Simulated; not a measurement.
Correlation energies from several functionals, in hartree. Species: No [Rn] 5f14 7s2; Ba [Xe] 6s2; Mn+ [Ar] 3d5 4s1; C2+ [He] 2s2. Method: non-relativistic Kohn-Sham, exchange-only PBE, spin-polarised, spherical densities, point nucleus; computed with a radial shooting solver on a logarithmic mesh with Libxc functionals. Every spin shell is full or empty, so the densities are truly spherical. Functionals are evaluated on that one density, not self-consistently.

| functional | No | Ba | Mn+ | C2+ |
|---|---|---|---|---|
| PW92 | -10.970 | -5.3538 | -1.9958 | -0.27378 |
| VWN5 | -11.013 | -5.3762 | -2.0059 | -0.27493 |
| Wigner | -5.5262 | -2.9682 | -1.1257 | -0.19943 |
| PBE | -6.6113 | -3.0061 | -1.0123 | -0.095496 |
| LYP | -5.6491 | -2.8308 | -1.0386 | -0.11471 |
| P86 | -7.4023 | -3.4201 | -1.1475 | -0.10742 |
| AM05 | -10.391 | -4.9928 | -1.8310 | -0.24006 |
| OP (B88) | -5.5633 | -2.7439 | -0.99795 | -0.12143 |
| SCAN | -6.6865 | -3.0146 | -1.0178 | -0.096135 |
| B95 | -8.2674 | -3.6853 | -1.1961 | -0.11621 |
| Tao-Mo | -6.4925 | -2.9075 | -0.95338 | -0.074140 |

Timing: 4 timed runs behind this took 0.07 to 0.33 s of wall time each, on one thread of Arm Neoverse V2. The hosts were shared, so the times are rough.
